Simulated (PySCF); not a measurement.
Level of theory: PySCF 2.14.0, delta-SCF UKS SCAN, pcX-2 on the ionised atom, pcseg-1 elsewhere, spin-free X2C. Geometries: PBE0-D3(BJ)/def2-SVP; isolated species, one conformer each. Values against the vacuum level.

Task: Order these sites by rising C 1s binding energy.
A. C1 in `[CH2:1]=[C:2]1[CH2:3][C@@H:4]1[NH2:5]`
B. C2 in `[H]/[N:1]=[CH:2]\[CH:3]1[CH2:4][CH2:5]1`
C. C4 in `[CH3:1][Al@@H-:2]1[CH2:3][CH2:4][CH2:5][N+:6]1([CH3:7])[CH3:8]`
D. C4 in `[CH2:1]=[CH:2][C@H:3]1[CH2:4][NH:5]1`
E. C2 in `[CH3:1][C:2](=[O:3])[SiH2:4][Br:5]`

Result: A (290.13 eV), C (290.46 eV), D (291.38 eV), B (291.97 eV), E (293.35 eV).

From the lowest up, the atoms are bonded to: C (double bond) and 2 H (290.13); 2 C and 2 H (290.46); N, C and 2 H (291.38); N (double bond), C and H (291.97); O (double bond), C and Si (293.35).

Task: Order these sites by rising N 1s binding energy.
A. Nitrogen in `[C@H]1(C=C)CN1`
B. Nitrogen in `C[N+]1(C)[Al@@H-]([CH2]CC1)[CH3]`
C. Nitrogen in `[H]/N=C\C1CC1`

Result: C (404.31 eV), A (405.07 eV), B (406.08 eV).

The highest is bonded to 3 C and Al, the lowest to C (double bond) and H; the range is 1.77 eV.

2 of these hole states are spin-contaminated (⟨S²⟩ up to 0.86, against 0.75; counted from 0.85) and less certain.

Cost: 5 timed runs behind this (inputs of 10 to 24 atoms) took 28 s to 2.4 min of wall time each (median 44 s), on one thread of Intel Xeon at 2.5 GHz (where recorded). Some hosts were shared, so the times are rough.
